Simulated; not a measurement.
The californium ion Cf6+, 92 electrons, occupied as [Rn] 5f5 6d1 (not the ground configuration). Calculated with a radial shooting solver on a logarithmic mesh with Libxc functionals: scalar-relativistic Kohn-Sham, PBE, spin-polarised, spherical densities, finite nucleus; open shells are filled with parallel spins first (spin-orbit coupling, left out, can overturn this in heavy ions); Fermi nuclear charge, rms radius 5.84 fm (estimated from 0.836 A^(1/3) + 0.57 fm).

Normalised radial functions P(r) = r R(r), r in bohr:

```
   r/bohr * 6s down (the largest magnitude, 1.11, reaches the edge; | marks zero)
0.0005131                             |*
0.0006898                             | *
0.0009274                             | *
 0.001247                             | *
 0.001676                             |  *
 0.002272                             |  *
 0.003055                             |   *
 0.004107                             |   *
 0.005521                             |   *
 0.007423                             |  *
 0.009981                             | *
  0.01342                             *
  0.01804                           * |
  0.02426                        *    |
  0.03287                       *     |
   0.0442                         *   |
  0.05942                             |*
  0.07989                             |     *
   0.1074                             |      *
   0.1444                             |*
   0.1942                    *        |
    0.261                    *        |
   0.3509                             |    *
   0.4756                             |              *
   0.6395                             |    *
   0.8597            *                |
    1.156  *                          |
    1.554          *                  |
    2.089                     *       |
    2.809                           * |
    3.777                             *
    5.078                             *
```

6s down: eigenvalue -135.52 eV, 5 radial nodes at r = 0.0137, 0.0571, 0.147, 0.321, 0.683 bohr, <r> = 1.23 bohr, 90 % of the charge inside 1.72 bohr.

Run time: the run behind this took 0.44 s of wall time on one thread (processor not recorded).
